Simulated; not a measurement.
Program: an electronic-structure code.

Input:

```yaml
crystal:
  periodic: [false, false, false]
  atoms:
    - { symbol: I, position_ang: [-0.039727, 0.303087, -3.901688] }
    - { symbol: Al, position_ang: [-0.230573, 0.242931, -1.45251] }
    - { symbol: C, position_ang: [0.839068, -0.502104, 0.00187] }
    - { symbol: Si, position_ang: [-0.433134, 0.170843, 1.229143] }
    - { symbol: S, position_ang: [-1.803277, 1.092125, -0.202128] }
    - { symbol: H, position_ang: [0.930825, -1.600265, 0.014703] }
    - { symbol: H, position_ang: [1.844916, -0.068198, 0.12341] }
    - { symbol: H, position_ang: [-1.132972, -0.888412, 2.013062] }
    - { symbol: H, position_ang: [0.113273, 1.203593, 2.157038] }
basis:
  gaussian: { orbitals: def2-SVP }
hamiltonian:
  xc: pbe0
  dispersion: d4
neb:
  order_check: false
  images: 0
  f_tol: 0.03
  max_iterations: 8
  climbing: false
  final_atoms:
    - { symbol: I, position_ang: [-0.81812152, -0.26067011, -3.41209373] }
    - { symbol: Al, position_ang: [-0.1473773, 0.15044826, -1.07823085] }
    - { symbol: C, position_ang: [1.23100292, -0.39688942, 0.12391508] }
    - { symbol: Si, position_ang: [0.0448286, -0.48202923, 1.7010493] }
    - { symbol: S, position_ang: [-1.67138818, 0.95609519, 0.38083822] }
    - { symbol: H, position_ang: [1.64185702, -1.38011868, -0.15882039] }
    - { symbol: H, position_ang: [2.05915105, 0.32352934, 0.22928406] }
    - { symbol: H, position_ang: [-2.67196907, 0.13264941, -0.01524794] }
    - { symbol: H, position_ang: [0.42041548, 0.91058524, 2.21220626] }
  initial_path:
    images:
      - { positions_ang: [[-0.039727, 0.303087, -3.901688], [-0.230573, 0.242931, -1.45251], [0.839068, -0.502104, 0.00187], [-0.433134, 0.170843, 1.229143], [-1.803277, 1.092125, -0.202128], [0.930825, -1.600265, 0.014703], [1.844916, -0.068198, 0.12341], [-1.132972, -0.888412, 2.013062], [0.113273, 1.203593, 2.157038]] }
      - { positions_ang: [[-0.17526568, 0.04460935, -3.89627117], [-0.18053856, 0.35014278, -1.45923283], [0.87809062, -0.43351549, -0.00205317], [-0.34499716, 0.04437267, 1.27542285], [-1.73568391, 1.04711557, -0.05777948], [1.04095795, -1.51026415, -0.07281061], [1.86957505, 0.06675299, 0.16882139], [-1.42753148, -0.62348167, 1.7179522], [0.16379217, 0.96786794, 2.30885083]] }
      - { positions_ang: [[-0.31080436, -0.21386829, -3.89085434], [-0.13050412, 0.45735456, -1.46595566], [0.91711325, -0.36492698, -0.00597634], [-0.25686031, -0.08209765, 1.3217027], [-1.66809082, 1.00210614, 0.08656903], [1.15109089, -1.4202633, -0.16032423], [1.8942341, 0.20170398, 0.21423277], [-1.72209096, -0.35855135, 1.4228424], [0.21431133, 0.73214288, 2.46066366]] }
      - { positions_ang: [[-0.46648327, -0.32661971, -3.79293549], [-0.11386498, 0.43885801, -1.39109983], [0.99550023, -0.34388406, 0.01843268], [-0.16126779, -0.2126721, 1.41608396], [-1.64171306, 0.97490018, 0.20316228], [1.2932973, -1.37623404, -0.1950289], [1.93708111, 0.28004945, 0.23540758], [-2.02989038, -0.15433907, 1.01718041], [0.27573983, 0.67354132, 2.47169731]] }
      - { positions_ang: [[-0.64230239, -0.29364491, -3.60251461], [-0.13062114, 0.29465314, -1.23466534], [1.11325158, -0.37038674, 0.07117388], [-0.0582196, -0.34735066, 1.55856663], [-1.65655062, 0.96549768, 0.29200025], [1.46757716, -1.37817636, -0.17692465], [1.99811608, 0.3017894, 0.23234582], [-2.35092973, -0.01084483, 0.50096623], [0.34807765, 0.79206328, 2.34195178]] }
      - { positions_ang: [[-0.81812152, -0.26067011, -3.41209373], [-0.1473773, 0.15044826, -1.07823085], [1.23100292, -0.39688942, 0.12391508], [0.0448286, -0.48202923, 1.7010493], [-1.67138818, 0.95609519, 0.38083822], [1.64185702, -1.38011868, -0.15882039], [2.05915105, 0.32352934, 0.22928406], [-2.67196907, 0.13264941, -0.01524794], [0.42041548, 0.91058524, 2.21220626]] }
```

Command:

```bash
$ dft run input.yaml --threads 2 --pin off --max-ram 3072MiB --backend cpu --events-out ev --progress --plain --runs-dir out
```

Task: What happens when this is run?

Result: The input was rejected before any iteration.

```
Error: 2 input errors — fix all and re-run
  1. invalid value for `neb.images`: must be ≥ 1; got 0
  2. invalid value for `neb.initial_path`: its number of entries is 6 where neb.images is 0 — a listed band holds both endpoints and every movable image in path order, neb.images + 2 = 2 entries, and is never re-spaced: set neb.images to 4, or list 2 entries
```

Timing: the PBE0-D4/def2-SVP path search behind this (9 atoms in its input) lasted 0.03 s of wall time on 2 threads of Arm Neoverse V1. The host was shared, so the time is rough. The program was a development build.
